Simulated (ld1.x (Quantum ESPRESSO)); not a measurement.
# Logarithmic derivatives: Pu (Z = 94), TM

plutonium (Pu), norm-conserving Troullier–Martins (Kleinman–Bylander form), made with ld1.x (Quantum ESPRESSO) 7.5 (BLYP, scalar-relativistic). Core [Xe] 4f14 5d10, reference 5f6 6s2 6p6 6d0 7s0 7p0 (charge +2). Waves: 6s (bound): rc 2.15 bohr; 6p (bound): rc 2.70 bohr; 6d (bound, empty): rc 3.55 bohr; 5f (bound): rc 1.55 bohr. Local part: all-electron potential smoothed inside 2.95 bohr (lloc = -1). Core correction: Bessel-smoothed model core inside 0.90 bohr.

The phase is arctan(r·u′/u) with u = r·R(r), unwrapped; energies in Ry, scanned from -7 to 5 Ry. A pole is an energy at which the radial function vanishes at the test radius. The pseudo phase is shifted by a multiple of π to meet the all-electron one at the reference energy, and phase errors are pseudo minus all-electron; the curves can meet again beyond the range given. Levels narrower than the energy grid can be missing from the lists of poles.

```
channel  radius (bohr)  reference energy (Ry)  poles, all-electron       poles, pseudo  unbroken range about the reference energy with phases within 0.05 rad  phase error 1 Ry above the reference energy (rad)
      s           3.86                  -4.58   -4.56, -0.27, 4.09  -4.56, -1.00, 1.43                                                             below -1.9                                             -0.000
      p           3.86                  -2.61          -2.58, 0.81   -2.58, 0.64, 4.45                                                             below -0.9                                             -0.002
      d           3.86                  -0.97          -0.66, 2.56         -0.66, 2.40                                                              below 0.5                                             -0.005
      f           3.86                  -1.11          -1.08, 1.35         -1.08, 1.57                                                             below -0.2                                             +0.072
```

Phases in the f channel:

```
E (Ry)  all-electron  pseudo
 -7.00         1.469   1.470
 -6.48         1.465   1.465
 -5.96         1.460   1.460
 -5.44         1.455   1.455
 -4.92         1.448   1.448
 -4.40         1.440   1.440
 -3.88         1.431   1.431
 -3.36         1.419   1.419
 -2.84         1.403   1.403
 -2.32         1.380   1.381
 -1.80         1.345   1.345
 -1.28         1.240   1.242
 -0.76        -1.886  -1.882
 -0.24        -2.210  -2.175
  0.28        -3.911  -3.720
  0.80        -4.553  -4.499
  1.32        -4.707  -4.667
  1.84        -4.804  -4.753
  2.36        -4.939  -4.832
  2.88        -5.523  -4.961
  3.40        -7.441  -5.482
  3.92        -7.706  -7.345
  4.44        -7.790  -7.667
  4.96        -7.839  -7.761
```

Cost: the calculation behind this took 3.8 s on one thread (processor not recorded).
